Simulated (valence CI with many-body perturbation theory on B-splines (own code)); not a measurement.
## Cf⁶⁶⁺: calculated level list

Method: valence CI with perturbative core correlation (CI+MBPT): four valence electrons over a frozen Dirac-Fock core [Ar] 3d10, radial functions for each j: 9 s, 9 p, 8 d, 6 f, 3 g, 1 h, with the one-electron correlation potential Σ1 (screened to all orders), the two-electron term Σ2, the three-electron term Σ3, Breit, model QED; selected single and double excitations, second order for the rest, scaled by the run's own slope (own B-spline code, finite nucleus).

The last digits are not significant, and no measured levels were compared; by estimate large intervals hold to a few tenths of a per cent, small ones and those within an open d or f shell to about a per cent.

Levels 1 to 39 of 39, with energies above the lowest level, (4s^2 4p1/2^2) J=0. "Leading %" is the weight of the configuration and term that name the level; weights of strongly mixed levels are sums over their largest components and can fall short, so below about 35 % the name and the second component can differ from the true leading terms, or belong to a minority configuration. In the jj column 3d3/2^4 stands for four electrons in 3d with j = 3/2.

| No. | Configuration | Term | J | E (eV) | Leading % | g | Leading jj |
| --- | --- | --- | --- | --- | --- | --- | --- |
| 1 | 4s²4p² | ³P | 0 | 0.0 | 68 |  | 4s^2 4p1/2^2 (100 %) |
| 2 | 4s²4p² | ³P | 1 | 435.2 | 100 | 1.492 | 4s^2 4p1/2 4p3/2 (100 %) |
| 3 | 4s²4p² | ¹D | 2 | 441.3 | 65 | 1.160 | 4s^2 4p1/2 4p3/2 (100 %) |
| 4 | 4s4p³ | ³P° | 2 | 601.1 | 48 | 1.511 | 4s 4p1/2^2 4p3/2 (99 %) |
| 5 | 4s4p³ | ³D° | 1 | 622.3 | 30 | 1.111 | 4s 4p1/2^2 4p3/2 (94 %) |
| 6 | 4s²4p4d | ³F° | 2 | 675.6 | 75 | 0.753 | 4s^2 4p1/2 4d3/2 (100 %) |
| 7 | 4s²4p4d | ³D° | 1 | 704.6 | 48 | 0.843 | 4s^2 4p1/2 4d3/2 (94 %) |
| 8 | 4s²4p4d | ³P° | 2 | 778.1 | 47 | 1.283 | 4s^2 4p1/2 4d5/2 (99 %) |
| 9 | 4s²4p4d | ³F° | 3 | 779.9 | 49 | 1.104 | 4s^2 4p1/2 4d5/2 (99 %) |
| 10 | 4s4p²4d | ³D | 1 | 843.4 | 47 | 0.464 | 4s 4p1/2^2 4d3/2 (100 %) |
| 11 | 4s4p²4d | ³D | 2 | 849.5 | 30 | 1.115 | 4s 4p1/2^2 4d3/2 (99 %) |
| 12 | 4s²4p² | ³P | 2 | 881.5 | 65 | 1.319 | 4s^2 4p3/2^2 (99 %) |
| 13 | 4s²4p² | ¹S | 0 | 895.1 | 67 |  | 4s^2 4p3/2^2 (99 %) |
| 14 | 4s4p²4d | ³D | 3 | 941.9 | 37 | 1.335 | 4s 4p1/2^2 4d5/2 (98 %) |
| 15 | 4s4p²4d | ³F | 2 | 954.1 | 26 | 1.036 | 4s 4p1/2^2 4d5/2 (98 %) |
| 16 | 4s4p³ | ³D° | 2 | 1028.8 | 49 | 1.552 | 4s 4p1/2 4p3/2^2 (98 %) |
| 17 | 4s²4p4f | ³G | 3 | 1035.1 | 73 | 0.815 | 4s^2 4p1/2 4f5/2 (99 %) |
| 18 | 4s4p³ | ³D° | 3 | 1042.7 | 98 | 1.319 | 4s 4p1/2 4p3/2^2 (98 %) |
| 19 | 4s²4p4f | ³F | 2 | 1044.8 | 46 | 0.877 | 4s^2 4p1/2 4f5/2 (99 %) |
| 20 | 4s4p³ | ³P° | 0 | 1051.0 | 95 |  | 4s 4p1/2 4p3/2^2 (95 %) |
| 21 | 4s4p³ | ³P° | 1 | 1063.1 | 41 | 1.301 | 4s 4p1/2 4p3/2^2 (95 %) |
| 22 | 4s4p³ | ¹D° | 2 | 1064.6 | 70 | 1.084 | 4s 4p1/2 4p3/2^2 (92 %) |
| 23 | 4s4p³ | ³S° | 1 | 1066.9 | 34 | 1.336 | 4s 4p1/2 4p3/2^2 (99 %) |
| 24 | 4s²4p4f | ³D | 3 | 1068.3 | 52 | 1.195 | 4s^2 4p1/2 4f7/2 (98 %) |
| 25 | 4s²4p4f | ³G | 4 | 1068.8 | 42 | 1.076 | 4s^2 4p1/2 4f7/2 (99 %) |
| 26 | 4s²4p4d | ³D° | 2 | 1135.3 | 49 | 1.051 | 4s^2 4p3/2 4d3/2 (91 %) |
| 27 | 4s²4p4d | ³F° | 3 | 1137.4 | 49 | 1.075 | 4s^2 4p3/2 4d3/2 (97 %) |
| 28 | 4s²4p4d | ³P° | 0 | 1138.2 | 95 |  | 4s^2 4p3/2 4d3/2 (95 %) |
| 29 | 4s²4p4d | ³P° | 1 | 1138.3 | 54 | 1.092 | 4s^2 4p3/2 4d3/2 (95 %) |
| 30 | 4s4p²4f | ³F° | 2 | 1204.1 | 45 | 0.643 | 4s 4p1/2^2 4f5/2 (99 %) |
| 31 | 4s4p²4f | ³F° | 3 | 1206.2 | 29 | 1.057 | 4s 4p1/2^2 4f5/2 (98 %) |
| 32 | 4s²4p4d | ³F° | 4 | 1207.4 | 99 | 1.240 | 4s^2 4p3/2 4d5/2 (99 %) |
| 33 | 4s²4p4d | ³P° | 2 | 1215.9 | 44 | 1.222 | 4s^2 4p3/2 4d5/2 (98 %) |
| 34 | 4p⁴ | ³P | 2 | 1229.0 | 58 | 1.305 | 4p1/2^2 4p3/2^2 (87 %) |
| 35 | 4s²4p4d | ³D° | 3 | 1232.8 | 64 | 1.210 | 4s^2 4p3/2 4d5/2 (97 %) |
| 36 | 4s4p²4f | ³F° | 4 | 1233.9 | 39 | 1.250 | 4s 4p1/2^2 4f7/2 (99 %) |
| 37 | 4s²4p4d | ¹P° | 1 | 1238.1 | 62 | 1.070 | 4s^2 4p3/2 4d5/2 (98 %) |
| 38 | 4s4p²4f | ³F° | 3 | 1239.5 | 25 | 1.011 | 4s 4p1/2^2 4f7/2 (97 %) |
| 39 | 4p⁴ | ¹S | 0 | 1241.5 | 56 |  | 4p1/2^2 4p3/2^2 (85 %) |

The ionisation energy to 4s²4p ²P°1/2 of the next ion comes out as 5100.4 eV (NIST: 5100 ± 40 eV (theoretical)). All 39 levels together are meant to be complete up to 1254.4 eV.

The run behind this took 48 s on one thread of Arm Neoverse V1. The host was shared with other jobs, which can slow a run.
